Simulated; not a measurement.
# Ligand exchange: CH8O2Si2 + B(CH3)2(OH) → CH8O3Si2 + BH(CH3)2

Species: CH8O2Si2 `CO[SiH](O)[SiH3]`, singlet; B(CH3)2(OH), singlet; CH8O3Si2 `CO[SiH](O)[SiH2]O`, singlet; BH(CH3)2, singlet. The partners trade H for OH: Si–H and B–OH bonds give way to Si–OH and B–H.

Shapes, held fixed at every level: PBE0-D4/def2-TZVP. Flexible molecules stand in one conformer, not always the lowest. Programs: an electronic-structure code. Electronic energies: no zero-point or thermal term.

**Question.** Estimate ΔE of this reaction.

**Answer.** The highest level, CCSD(T)/CBS estimate, gives ΔE = +74.5 kJ/mol; the levels span +63.6 to +84.2. The column of differences is taken from that level and isn't an error. No measured value is set beside it here. The CBS estimate extrapolates MP2 from def2-TZVPP and def2-QZVPP and adds CCSD(T) − MP2 in the triple-zeta set, cores frozen.

```
               level                    kind  ΔE (kJ/mol)  less CCSD(T)/CBS estimate
       HF/def2-TZVPP            Hartree–Fock        +63.6                      -10.9
   PBE-D4/def2-TZVPP                     GGA        +84.2                       +9.7
r2SCAN-D4/def2-TZVPP                meta-GGA        +79.0                       +4.5
  wB97X-V/def2-TZVPP  range-separated hybrid        +75.5                       +1.0
   B2PLYP/def2-TZVPP           double hybrid        +75.3                       +0.8
  CCSD(T)/def2-TZVPP   coupled cluster or CI        +79.2                       +4.7
     CCSD/def2-TZVPP   coupled cluster or CI        +76.4                       +1.9
CCSD(T)/CBS estimate   coupled cluster or CI        +74.5                        0.0
```

Run times: 23 of the runs behind this (inputs of 10 to 14 atoms) needed 2.5 s to 5.9 min of wall time each (median 7.5 s), on 2 to 4 threads of AMD EPYC 7R13 (where recorded), plus one NVIDIA H100 GPU for 5 of the runs. Some hosts and some GPUs were shared, so the times are rough. The program was a development build.
